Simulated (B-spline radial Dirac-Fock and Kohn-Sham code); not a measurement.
Method: multi-electron Dirac-Fock with separately optimised hole states, Breit and Lamb-shift corrections added in first order. Computed with a radial B-spline solver. Correlation and solid-state effects are left out.

**Question.** An atom or ion in its tabulated ground configuration has these computed binding energies (the last is its least bound level). Which is it?

| level | binding energy (eV) |
| --- | --- |
| 1s | 116672.5 |
| 2p1/2 | 24300.4 |
| 2p3/2 | 20694.1 |
| 3p1/2 | 8750.9 |
| 3p3/2 | 7871.8 |
| 3d3/2 | 7360.9 |
| 3d5/2 | 7180.7 |

**Answer.** Pa⁶³⁺: Z = 91 with 28 electrons, [Ar] 3d10. The hydrogen-like estimate √(E/Ry) = 92.6 for the K level lies 1.6 above Z (screening lowers it, relativity raises it); the outermost level, at 7180.7 eV, fixes the charge.
